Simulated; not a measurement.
The numbers below are computed, except where a source is named.
Problem. Valence configurations of Po II. Code: a radial shooting solver on a logarithmic mesh with Libxc functionals. Model: Dirac Kohn-Sham, PBEsol, spin-unpolarised, spherical densities, finite nucleus; open shells are shared between the two j in proportion to 2j + 1; Fermi nuclear charge, rms radius 5.5628 fm. Order these by energy: [Xe] 4f13 5d9 6s2 6p5; [Xe] 4f14 5d10 6s1 6p4; [Xe] 4f14 5d9 6s1.5 6p4.5; [Hg] 6p3; [Xe] 4f14 5d10 6s1.5 6p3.5; [Xe] 4f14 5d9.5 6s2 6p3.5; [Xe] 4f14 5d10 6p5; [Xe] 4f14 5d9 6s2 6p4; [Xe] 4f13 5d10 6p6; [Xe] 4f13 5d10 6s2 6p4.

Solution. From the lowest, in eV above it: [Hg] 6p3 0.000; [Xe] 4f14 5d10 6s1.5 6p3.5 5.903; [Xe] 4f14 5d10 6s1 6p4 11.874; [Xe] 4f14 5d9.5 6s2 6p3.5 14.621; [Xe] 4f14 5d10 6p5 24.013; [Xe] 4f14 5d9 6s2 6p4 30.091; [Xe] 4f14 5d9 6s1.5 6p4.5 36.407; [Xe] 4f13 5d10 6s2 6p4 177.55; [Xe] 4f13 5d10 6p6 203.54; [Xe] 4f13 5d9 6s2 6p5 213.00. NIST lists [Hg] 6p3 as the ground configuration; this level of theory agrees among the configurations tried. The energies are those of spherical spin-averaged densities, not of single terms.

Run times: 10 timed runs behind this took 0.17 to 0.18 s of wall time each (median 0.18 s), on one thread (processor not recorded).
